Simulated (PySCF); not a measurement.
Compound: C₆H₈F₄.
SMILES with atom numbers: `[F:1][CH:2]([F:3])[C@H:4]1[C@H:5]([F:6])[CH2:7][CH2:8][C@@H:9]1[F:10]` (hydrogens: H11 on C2; H12 on C4; H13 on C5; H14, H15 on C7; H16, H17 on C8; H18 on C9)

The closed-shell ground state was solved at several levels (PySCF, density fitting, gas phase, non-relativistic). The structure is a single PBE0-D3(BJ)/def2-SVP conformer in the gas phase; no vibrational or solvent corrections.

```
             level  basis functions  HOMO (eV)  LUMO (eV)  gap (eV)  dipole (D)
CAM-B3LYP/pcSseg-1              210     -10.69       2.18     12.87        1.73
     PBE0/pcSseg-1              210      -9.23       1.32     10.55        1.70
```

Question: Estimate the row for B3LYP/def2-SVPD, a basis of 276 functions; the other rows only guide the guess.

Answer: HOMO -9.13 eV, LUMO 0.30 eV, gap 9.43 eV, dipole 1.80 D.

Question: Over all these levels, which gives the widest orbital gap and which the narrowest?

Answer: CAM-B3LYP/pcSseg-1 (range-separated hybrid) has the widest, 12.87 eV, and B3LYP/def2-SVPD (global hybrid, 20 % exact exchange) the narrowest, 9.43 eV. Functional and basis both differ between the two, so the spread mixes both effects.

Question: How far do the dipole and the HOMO energy spread over the levels?

Answer: The dipole runs from 1.70 to 1.80 D (mean 1.74 D) and the HOMO from -10.69 to -9.13 eV.

Wall time of the runs with 18 atoms in the input: PBE0/pcSseg-1 NMR shielding, 33 s; CAM-B3LYP/pcSseg-1 NMR shielding, 33 s; TDDFT B3LYP/def2-SVPD, 6.6 min. They ran on one thread of Intel Xeon 6975P-C. The times give a sense of scale, and aren't a controlled comparison. The hosts were shared with other jobs.
